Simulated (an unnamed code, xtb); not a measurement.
**C3H8GeOSi: 8 structures ranked**

8 gas-phase structures of C3H8GeOSi, from a drawn sample of its isomers (lower ones may exist). Each was relaxed with GFN2-xTB; where two conformers were screened, the lower at r2SCAN-D4/def2-SVP is listed:

A. `C#[C][Ge@H]([CH3])[O][SiH3]`, a singlet
B. `CO[SiH2]C#[C][GeH3]`, a singlet
C. `[CH3][GeH2][C]#C[SiH2]O`, a singlet
D. `[SiH3]OC1=[CH][GeH2][CH2]1`, a singlet
E. `CC#C[SiH2][O][GeH3]`, a singlet
F. `[SiH3][O][Ge@@H]1[CH]=C[CH2]1`, a singlet
G. `CC#[C][GeH2][O][SiH3]`, a singlet
H. `C#C[CH2][GeH2][O][SiH3]`, a singlet

Task: Which do you expect lowest at r2SCAN-D4/def2-SVP, and how would the others follow?

Result: Calculated order at r2SCAN-D4/def2-SVP: F (0.000), E (0.166), G (0.409), A (0.421), C (0.452), D (0.665), H (0.826), B (1.185) eV. Less than 1 kcal/mol parts G and A; A and C, so the order within those pairs means little.

Energies above the lowest of each column, in eV; the last columns are at B3LYP/def2-SVP geometries and were run for some of them only (a dash: not run or not comparable):

```json
{"structure": "F", "GFN2-xTB": "0.180", "HF/STO-3G": "0.139", "r2SCAN-D4/def2-SVP": "0.000", "B3LYP/def2-SVP": "0.000", "CCSD(T)/def2-SVP + ΔMP2/def2-TZVPP": "0.000"}
{"structure": "E", "GFN2-xTB": "0.107", "HF/STO-3G": "0.044", "r2SCAN-D4/def2-SVP": "0.166", "B3LYP/def2-SVP": "0.014", "CCSD(T)/def2-SVP + ΔMP2/def2-TZVPP": "0.120"}
{"structure": "G", "GFN2-xTB": "0.000", "HF/STO-3G": "0.120", "r2SCAN-D4/def2-SVP": "0.409", "B3LYP/def2-SVP": "0.244", "CCSD(T)/def2-SVP + ΔMP2/def2-TZVPP": "0.304"}
{"structure": "A", "GFN2-xTB": "0.451", "HF/STO-3G": "0.085", "r2SCAN-D4/def2-SVP": "0.421", "B3LYP/def2-SVP": "0.269", "CCSD(T)/def2-SVP + ΔMP2/def2-TZVPP": "0.120"}
{"structure": "C", "GFN2-xTB": "1.243", "HF/STO-3G": "0.000", "r2SCAN-D4/def2-SVP": "0.452", "B3LYP/def2-SVP": "0.419", "CCSD(T)/def2-SVP + ΔMP2/def2-TZVPP": "0.232"}
{"structure": "D", "GFN2-xTB": "0.435", "HF/STO-3G": "0.100", "r2SCAN-D4/def2-SVP": "0.665", "B3LYP/def2-SVP": "0.715", "CCSD(T)/def2-SVP + ΔMP2/def2-TZVPP": "–"}
{"structure": "H", "GFN2-xTB": "0.354", "HF/STO-3G": "0.870", "r2SCAN-D4/def2-SVP": "0.826", "B3LYP/def2-SVP": "–", "CCSD(T)/def2-SVP + ΔMP2/def2-TZVPP": "–"}
{"structure": "B", "GFN2-xTB": "1.281", "HF/STO-3G": "0.219", "r2SCAN-D4/def2-SVP": "1.185", "B3LYP/def2-SVP": "–", "CCSD(T)/def2-SVP + ΔMP2/def2-TZVPP": "–"}
```

CCSD(T)/def2-SVP + ΔMP2/def2-TZVPP puts F lowest of those it was run on; GFN2-xTB picks G, HF/STO-3G picks C. CCSD(T)/def2-SVP + ΔMP2/def2-TZVPP orders those it was run on as F (0.000), A (0.120), E (0.120), C (0.232), G (0.304) eV. Less than 1 kcal/mol parts A and E, so the order within that pair means little. Flexible structures stand in one conformer each, not always the lowest. F keeps a small imaginary mode. E keeps a small imaginary mode. C keeps a small imaginary mode. Frequencies (GFN2-xTB) were run for A, C, E, F, G alone. The ΔMP2 step shifts differences by up to 0.256 eV, which makes them less sure. ΔMP2 is the change of the MP2 energy from the smaller to the larger basis.

Over these structures GFN2-xTB departs from r2SCAN-D4/def2-SVP by 0.283 eV on average once a common shift is removed. The r2SCAN-D4/def2-SVP energy: about 1.5 s on a shared host. (unnamed code, xtb 6.7.1.)

Hardware used for the timed runs behind this: 4 threads of Intel Xeon Platinum 8259CL (Skylake/Cascade Lake). The machines were shared, and the unnamed code was a development build.
